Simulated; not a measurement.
Cr(CO)6 (CrC6O6). The state is a triplet with charge 0. Geometry PBE-D4/def2-SVP; atoms count from 1.

```
atom    x (Å)    y (Å)    z (Å)
 Cr1   0.1164   0.1273  -0.0601
  C2  -0.9210  -1.8537   0.9198
  O3  -2.0475  -2.1176   0.9869
  C4   1.0732   1.6081  -0.7803
  O5   1.6172   2.5266  -1.2279
  C6   1.2907  -1.1185  -0.9288
  O7   1.9994  -1.8419  -1.4884
  C8  -1.2165   1.0788   0.9281
  O9  -2.0050   1.6754   1.5320
 C10   1.1185   0.2272   1.5728
 O11   1.7251   0.3364   2.5524
 C12  -1.0364  -0.2220  -1.5446
 O13  -1.7141  -0.4260  -2.4619
```

At PBE0-D4/def2-TZVP a singlet of charge 0 lies 2.68 eV below the triplet, each at its own geometry.

(1) Estimate the Mulliken populations from the PBE0/def2-TZVP orbitals of the program.

(2) Where does the spin sit?

(3) And the Mayer bond orders between heavy atoms (over 0.3)?

Answers

(1) 
```tsv
atom	charge (e)	spin (α − β)	d electrons
Cr1	-0.17	1.74	4.98
C2	0.07	0.15	–
O3	-0.07	0.10	–
C4	0.11	-0.08	–
O5	-0.08	0.06	–
C6	0.12	-0.03	–
O7	-0.08	0.02	–
C8	0.12	-0.03	–
O9	-0.09	0.05	–
C10	0.12	-0.03	–
O11	-0.08	0.02	–
C12	0.12	-0.03	–
O13	-0.09	0.05	–
```
Mulliken values depend strongly on the basis.

(2) Summed by element: Cr 1.74, C -0.05, O 0.30, of 2 unpaired in all. Largest on single atoms: Cr1 1.74, C2 0.15, O3 0.10.

(3) Cr1–C2 0.49 (2.44 Å); Cr1–C4 0.97 (1.90 Å); Cr1–C6 0.94 (1.92 Å); Cr1–C8 0.97 (1.91 Å); Cr1–C10 0.94 (1.92 Å); Cr1–C12 0.97 (1.91 Å); C2–O3 2.31 (1.16 Å); C4–O5 2.28 (1.16 Å); C6–O7 2.28 (1.16 Å); C8–O9 2.27 (1.16 Å); C10–O11 2.28 (1.16 Å); C12–O13 2.27 (1.16 Å).
